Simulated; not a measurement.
Results of a calculation; reference values are marked as such.
All-electron atom: Bh2.6+ in [Rn] 5f14 6d4 7s0.4 (fractional occupations, a model configuration). Level of theory: Dirac Kohn-Sham, PBE, spin-unpolarised, spherical densities, finite nucleus; open shells are shared between the two j in proportion to 2j + 1; Fermi nuclear charge, rms radius 5.97 fm (estimated from 0.836 A^(1/3) + 0.57 fm) (a radial shooting solver on a logarithmic mesh with Libxc functionals).

Normalised radial functions P(r) = r R(r) (large component), r in bohr:

r            5f5/2    7s1/2    6d5/2
0.0008714   0.0000   0.0440   0.0000
0.001023    0.0000   0.0476   0.0000
0.00119     0.0000   0.0511   0.0000
0.001386    0.0000   0.0546   0.0000
0.001613    0.0000   0.0579   0.0000
0.001893    0.0000   0.0613   0.0001
0.002204    0.0000   0.0640   0.0001
0.002566    0.0000   0.0663   0.0001
0.003011    0.0000   0.0678   0.0002
0.003506    0.0000   0.0681   0.0004
0.004081    0.0000   0.0671   0.0005
0.004789    0.0000   0.0642   0.0008
0.005575    0.0001   0.0593   0.0013
0.00649     0.0001   0.0519   0.0019
0.007556    0.0002   0.0417   0.0028
0.008867    0.0003   0.0278   0.0043
0.01032     0.0006   0.0115   0.0063
0.01202     0.0009  -0.0075   0.0093
0.0141      0.0016  -0.0296   0.0137
0.01642     0.0027  -0.0513   0.0196
0.01911     0.0044  -0.0715   0.0277
0.02243     0.0074  -0.0884   0.0392
0.02611     0.0121  -0.0970   0.0536
0.0304      0.0194  -0.0950   0.0716
0.03539     0.0307  -0.0795   0.0931
0.04153     0.0489  -0.0474   0.1188
0.04834     0.0747  -0.0037   0.1439
0.05628     0.1116   0.0473   0.1663
0.06604     0.1656   0.0982   0.1812
0.07689     0.2335   0.1302   0.1804
0.08951     0.3179   0.1327   0.1582
0.105       0.4209   0.0943   0.1066
0.1223      0.5229   0.0212   0.0308
0.1424      0.6133  -0.0706  -0.0629
0.1657      0.6703  -0.1509  -0.1573
0.1945      0.6664  -0.1852  -0.2304
0.2264      0.5774  -0.1450  -0.2476
0.2636      0.3921  -0.0360  -0.1961
0.3093      0.0988   0.1138  -0.0687
0.3601     -0.2442   0.2275   0.0955
0.4192     -0.6009   0.2541   0.2555
0.4919     -0.9276   0.1589   0.3613
0.5727     -1.1369  -0.0233   0.3600
0.6667     -1.2190  -0.2256   0.2473
0.7761     -1.1769  -0.3655   0.0445
0.9108     -1.0303  -0.3795  -0.2176
1.06       -0.8366  -0.2506  -0.4600
1.234      -0.6299  -0.0149  -0.6526
1.449      -0.4310   0.2802  -0.7732
1.686      -0.2775   0.5323  -0.8018
1.963      -0.1645   0.7003  -0.7547
2.304      -0.0858   0.7556  -0.6441
2.682      -0.0414   0.6970  -0.5062
3.122      -0.0177   0.5624  -0.3623
3.635      -0.0065   0.3974  -0.2341
4.266      -0.0019   0.2366  -0.1301
4.966      -0.0005   0.1225  -0.0644
5.781      -0.0001   0.0528  -0.0270
6.784      0.0000   0.0174  -0.0088
7.898      0.0000   0.0048  -0.0024

5f5/2: eigenvalue -62.560 eV, 1 radial node at r = 0.324 bohr, <r> = 0.820 bohr, 90 % of the charge inside 1.26 bohr. 7s1/2: eigenvalue -27.703 eV, 6 radial nodes at r = 0.0113, 0.0489, 0.127, 0.274, 0.563, 1.24 bohr, <r> = 2.52 bohr, 90 % of the charge inside 3.59 bohr. 6d5/2: eigenvalue -26.224 eV, 3 radial nodes at r = 0.129, 0.330, 0.799 bohr, <r> = 1.98 bohr, 90 % of the charge inside 2.95 bohr.

The run behind this needed 0.24 s (wall time) on one thread (processor not recorded).
